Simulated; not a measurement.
Coupled-cluster diagnostics for trans-PdH2(CNMe)2 (C4H8N2Pd).

Geometry of the singlet (PBE-D4/def2-SVP):

```csv
atom,x (Å),y (Å),z (Å)
Pd1,0.000,0.000,0.001
H2,1.399,-0.698,-0.509
C3,0.898,1.699,0.143
N4,1.449,2.741,0.230
C5,2.103,3.983,0.330
H6,2.833,4.107,-0.496
H7,2.651,4.051,1.293
H8,1.370,4.816,0.285
H9,-1.400,0.698,0.511
C10,-0.899,-1.698,-0.142
N11,-1.450,-2.741,-0.229
C12,-2.103,-3.983,-0.331
H13,-2.575,-4.087,-1.329
H14,-2.895,-4.072,0.442
H15,-1.381,-4.816,-0.197
```

In the def2 sets Pd takes a core potential; there is no spin–orbit coupling. Correlated methods freeze 6 core orbitals; core or outer-core shells of Pd are correlated, in sets that lack core-valence functions.

Task: Estimate the CCSD(T) correlation energy, the shares of MP2 and (T), T1 and the reference's ⟨S²⟩ for: charge 0, singlet, own geometry in def2-SVP; and the rough time on 4 threads of Intel Xeon Platinum 8259CL on a shared host.

Result: 
| state | basis | correlation (eV) | MP2 share (%) | (T) share (%) | T1 | ⟨S²⟩ (pure) | wall time | remarks |
| --- | --- | --- | --- | --- | --- | --- | --- | --- |
| charge 0, singlet, own geometry | def2-SVP | -37.451 | 94.8 | 4.1 | 0.020 | 0.00 (0.00) | 61 s | test for broken spin undecided |
Customary marks for T1 are 0.02 (closed shells), 0.045 (open shells) and about 0.05 (3d metals). T1 exceeds 0.02 in 1 of 1 rows and 0.045 in 0; the higher it lies, the less the single-reference result can be trusted.
